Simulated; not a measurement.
# Molecular dynamics of HIr16Cl

The input (input.yaml):

```yaml
accuracy: low
crystal:
  lattice:
    - [5.43058, 0.0, 0.0]
    - [0.0, 5.43058, 0.0]
    - [0.0, 0.0, 20.76]
  atoms:
    - { symbol: Ir, position: [0.25, 0.25, 0.0481696] }
    - { symbol: Ir, position: [0.75, 0.25, 0.0481696] }
    - { symbol: Ir, position: [0.25, 0.75, 0.0481696] }
    - { symbol: Ir, position: [0.75, 0.75, 0.0481696] }
    - { symbol: Ir, position: [0.0, 0.0, 0.1406551] }
    - { symbol: Ir, position: [0.5, 0.0, 0.1406551] }
    - { symbol: Ir, position: [0.0, 0.5, 0.1406551] }
    - { symbol: Ir, position: [0.5, 0.5, 0.1406551] }
    - { symbol: Ir, position: [0.25, 0.25, 0.2331407] }
    - { symbol: Ir, position: [0.75, 0.25, 0.2331407] }
    - { symbol: Ir, position: [0.25, 0.75, 0.2331407] }
    - { symbol: Ir, position: [0.75, 0.75, 0.2331407] }
    - { symbol: Ir, position: [0.0, 0.0, 0.3256262] }
    - { symbol: Ir, position: [0.5, 0.0, 0.3256262] }
    - { symbol: Ir, position: [0.0, 0.5, 0.3256262] }
    - { symbol: Ir, position: [0.5, 0.5, 0.3256262] }
    - { symbol: Cl, position: [-0.0126467, 0.5173805, 0.5990669] }
    - { symbol: H, position: [0.0092713, 0.7372617, 0.6207432] }
basis:
  ecutwfc: 420.0
kpoints:
  mp_grid: { grid: [2, 2, 1] }
hamiltonian:
  xc: pbe
  dispersion: d3bj
scf:
  occupations: { method: fermi_dirac, width: 0.05 }
  lower_state_search: "off"
md:
  timestep: 0.5
  n_steps: 500
  ensemble: nve
  initial_velocities: zero
  seed: 283304
  initial_site_velocities:
    - { site: 16, velocity: [0.002488, 0.0, -0.006837] }
    - { site: 17, velocity: [0.002488, 0.0, -0.006837] }
  constraints: [{ sites: [0, 1, 2, 3] }]
```

Run as:

```bash
$ dft run input.yaml --threads 4 --pin off --max-ram 10240MiB --backend cpu --events-out ev --progress --plain --runs-dir out
```

It starts from an unrelaxed structure (largest force component 0.37 eV/Å).

Output, in part (step lines):

```
md step     0: t =     0.00 fs  T =    55.3 K  F+E_penalty+E_count = -192061.28104167 eV  E_kin = 0.100010 eV  conserved = -192061.18103197 eV  (10 SCF iters)
[... lines left out ...]
```

The steps, from the saved trajectory:

```json
{"time (fs)": "0.0", "T (K)": "55", "potential energy less start (eV)": "0.000", "conserved less start (meV/atom)": "0.00"}
{"time (fs)": "8.0", "T (K)": "57", "potential energy less start (eV)": "-0.003", "conserved less start (meV/atom)": "0.00"}
{"time (fs)": "16.0", "T (K)": "59", "potential energy less start (eV)": "-0.007", "conserved less start (meV/atom)": "0.00"}
{"time (fs)": "24.0", "T (K)": "62", "potential energy less start (eV)": "-0.013", "conserved less start (meV/atom)": "0.00"}
{"time (fs)": "32.0", "T (K)": "67", "potential energy less start (eV)": "-0.020", "conserved less start (meV/atom)": "0.00"}
{"time (fs)": "40.0", "T (K)": "70", "potential energy less start (eV)": "-0.026", "conserved less start (meV/atom)": "0.00"}
{"time (fs)": "48.0", "T (K)": "74", "potential energy less start (eV)": "-0.034", "conserved less start (meV/atom)": "0.00"}
{"time (fs)": "56.0", "T (K)": "77", "potential energy less start (eV)": "-0.040", "conserved less start (meV/atom)": "0.00"}
{"time (fs)": "64.0", "T (K)": "81", "potential energy less start (eV)": "-0.046", "conserved less start (meV/atom)": "0.00"}
{"time (fs)": "72.0", "T (K)": "84", "potential energy less start (eV)": "-0.053", "conserved less start (meV/atom)": "0.00"}
{"time (fs)": "80.0", "T (K)": "87", "potential energy less start (eV)": "-0.058", "conserved less start (meV/atom)": "0.00"}
{"time (fs)": "88.0", "T (K)": "91", "potential energy less start (eV)": "-0.066", "conserved less start (meV/atom)": "0.00"}
{"time (fs)": "96.0", "T (K)": "96", "potential energy less start (eV)": "-0.074", "conserved less start (meV/atom)": "0.00"}
{"time (fs)": "104.0", "T (K)": "100", "potential energy less start (eV)": "-0.081", "conserved less start (meV/atom)": "0.00"}
{"time (fs)": "112.0", "T (K)": "105", "potential energy less start (eV)": "-0.090", "conserved less start (meV/atom)": "0.00"}
{"time (fs)": "120.0", "T (K)": "109", "potential energy less start (eV)": "-0.098", "conserved less start (meV/atom)": "0.00"}
{"time (fs)": "128.0", "T (K)": "114", "potential energy less start (eV)": "-0.106", "conserved less start (meV/atom)": "0.00"}
{"time (fs)": "136.0", "T (K)": "117", "potential energy less start (eV)": "-0.112", "conserved less start (meV/atom)": "0.00"}
{"time (fs)": "144.0", "T (K)": "120", "potential energy less start (eV)": "-0.117", "conserved less start (meV/atom)": "0.00"}
{"time (fs)": "152.0", "T (K)": "122", "potential energy less start (eV)": "-0.121", "conserved less start (meV/atom)": "0.00"}
{"time (fs)": "160.0", "T (K)": "124", "potential energy less start (eV)": "-0.125", "conserved less start (meV/atom)": "0.00"}
{"time (fs)": "168.0", "T (K)": "125", "potential energy less start (eV)": "-0.127", "conserved less start (meV/atom)": "0.00"}
{"time (fs)": "176.0", "T (K)": "128", "potential energy less start (eV)": "-0.131", "conserved less start (meV/atom)": "0.00"}
{"time (fs)": "184.0", "T (K)": "129", "potential energy less start (eV)": "-0.134", "conserved less start (meV/atom)": "0.00"}
{"time (fs)": "192.0", "T (K)": "132", "potential energy less start (eV)": "-0.139", "conserved less start (meV/atom)": "0.00"}
{"time (fs)": "200.0", "T (K)": "136", "potential energy less start (eV)": "-0.146", "conserved less start (meV/atom)": "0.00"}
{"time (fs)": "208.0", "T (K)": "141", "potential energy less start (eV)": "-0.155", "conserved less start (meV/atom)": "0.00"}
{"time (fs)": "216.0", "T (K)": "148", "potential energy less start (eV)": "-0.168", "conserved less start (meV/atom)": "0.00"}
{"time (fs)": "224.0", "T (K)": "156", "potential energy less start (eV)": "-0.183", "conserved less start (meV/atom)": "0.00"}
{"time (fs)": "232.0", "T (K)": "167", "potential energy less start (eV)": "-0.201", "conserved less start (meV/atom)": "0.00"}
{"time (fs)": "240.0", "T (K)": "177", "potential energy less start (eV)": "-0.221", "conserved less start (meV/atom)": "0.00"}
{"time (fs)": "248.0", "T (K)": "188", "potential energy less start (eV)": "-0.240", "conserved less start (meV/atom)": "0.00"}
```

All steps were run. The conserved energy stayed within 0.001 meV per atom of its start (net change -5.6e-05 meV per atom), so the integration is sound. A run of 0.25 ps of so small a system gives no equilibrium averages. Limits of this set-up: coarse k mesh, slab without dipole correction, low accuracy level.

Mean squared displacements from the first frame to the last: Ir 0.01 Å², Cl 4.89 Å², H 15.99 Å².

Last frame:

```xyz
18
Lattice="5.4306 0.0000 0.0000 0.0000 5.4306 0.0000 0.0000 0.0000 20.7600" Properties=species:S:1:pos:R:3
Ir 1.358 1.358 1.000
Ir 4.073 1.358 1.000
Ir 1.358 4.073 1.000
Ir 4.073 4.073 1.000
Ir 0.000 0.000 2.852
Ir 2.715 0.000 2.851
Ir 0.000 2.715 2.851
Ir 2.715 2.715 2.852
Ir 1.356 1.358 4.745
Ir 4.074 1.358 4.745
Ir 1.357 4.072 4.745
Ir 4.074 4.073 4.745
Ir 0.000 0.000 6.617
Ir 2.715 -0.001 6.617
Ir 0.000 2.716 6.621
Ir 2.715 2.716 6.617
Cl 0.541 2.834 10.311
H 1.010 3.106 9.110
```

The run took 22 min on 4 threads of Intel(R) Xeon(R) Platinum 8488C (Sapphire Rapids), on a shared host, peak memory 2.1 GiB.
